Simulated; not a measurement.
InCp* (C₁₀H₁₅In). The state is a triplet with charge 0. Geometry PBE-D4/def2-SVP, that of the neutral singlet; atoms count from 1.

```xyz
26

In   -2.3061    0.8418   -0.0832
C     0.8251    2.1175    1.4996
C     0.3010    0.9788    0.6724
C    -0.1775   -0.2814    1.1796
C    -0.2374   -0.6789    2.6267
C    -0.4510   -1.1387    0.0549
C    -0.8464   -2.5859    0.1247
C    -0.1409   -0.4081   -1.1473
C    -0.1584   -0.9655   -2.5419
C     0.3242    0.9005   -0.7656
C     0.8764    1.9452   -1.6926
H     1.9126    2.0020    1.7076
H     0.3184    2.1868    2.4831
H     0.7002    3.0949    0.9917
H    -0.9932   -1.4684    2.8109
H    -0.4842    0.1774    3.2864
H     0.7391   -1.0815    2.9782
H    -1.4445   -2.8982   -0.7549
H     0.0461   -3.2505    0.1564
H    -1.4448   -2.8120    1.0300
H    -0.9493   -1.7306   -2.6760
H     0.8078   -1.4568   -2.7957
H    -0.3257   -0.1782   -3.3040
H     0.4230    1.8880   -2.7023
H     1.9752    1.8288   -1.8275
H     0.7100    2.9729   -1.3115
```

In the def2 sets In takes a core potential; there is no spin–orbit coupling. Single mean-field runs in def2-TZVP are fitted with def2-universal-jkfit. At PBE0-D4/def2-TZVP a singlet of charge 0 lies 3.36 eV below the triplet at the same geometry.

Question: Estimate the Mulliken populations from the PBE0/def2-TZVP orbitals of the program.

Answer: 
```tsv
atom	charge (e)	spin (α − β)
In1	-0.38	1.05
C2	-0.36	-0.06
C3	0.18	0.58
C4	-0.07	-0.13
C5	-0.40	0.00
C6	0.07	0.29
C7	-0.38	-0.04
C8	0.09	0.35
C9	-0.37	-0.04
C10	-0.09	-0.18
C11	-0.41	0.00
H12	0.15	0.04
H13	0.14	0.02
H14	0.14	0.02
H15	0.13	0.00
H16	0.14	0.00
H17	0.14	0.00
H18	0.14	0.01
H19	0.15	0.03
H20	0.14	0.01
H21	0.14	0.02
H22	0.15	0.03
H23	0.14	0.01
H24	0.13	0.00
H25	0.14	0.00
H26	0.14	0.00
```
Mulliken values depend strongly on the basis.

Question: Where does the spin sit?

Answer: Summed by element: In 1.05, C 0.77, H 0.18, of 2 unpaired in all. Largest on single atoms: In1 1.05, C3 0.58, C8 0.35.

Question: And the Mayer bond orders between heavy atoms (over 0.3)?

Answer: C2–C3 0.98 (1.50 Å); C3–C4 1.14 (1.44 Å); C3–C10 1.16 (1.44 Å); C4–C5 0.98 (1.50 Å); C4–C6 1.44 (1.44 Å); C6–C7 0.97 (1.50 Å); C6–C8 1.07 (1.44 Å); C8–C9 0.97 (1.50 Å); C8–C10 1.41 (1.44 Å); C10–C11 0.98 (1.50 Å).
